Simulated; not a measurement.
Md88+, 13 electrons, occupied as [Ne] 3s2 3p1. Method: non-relativistic Kohn-Sham, TPSS, spin-polarised, spherical densities, point nucleus; open shells are filled with parallel spins first (spin-orbit coupling, left out, can overturn this in heavy ions); meta-GGA in the generalised Kohn-Sham scheme; relativity is left out, which matters for an element this heavy; computed with a radial shooting solver on a logarithmic mesh with Libxc functionals.

Unscreened Slater integrals over Kohn-Sham orbitals (cm^-1). They are taken over the spin-up orbitals.

integral     value
F0(3p,3p)  1474600
F2(3p,3p)   741010
F0(3p,3s)  1422100
G1(3p,3s)   892180
F0(3p,2p)  1935000
F2(3p,2p)   518290
G0(3p,2p)   200950
G2(3p,2p)   226650
F0(3p,2s)  1860700
G1(3p,2s)   167230
F0(3s,3s)  1380500
F0(3s,2p)  1805300
G1(3s,2p)   192900
F0(3s,2s)  1754800
G0(3s,2s)   152690
F0(2p,2p)  3848500
F2(2p,2p)  1852900
F0(2p,2s)  3456500
G1(2p,2s)  1905100
F0(2s,2s)  3217100

Derived for the open shells (J is the average intra-shell exchange parameter used in DFT+U). 3p: J = F2/5 = 148200 cm^-1.

The calculation behind this took 0.08 s of wall time on one thread (processor not recorded).
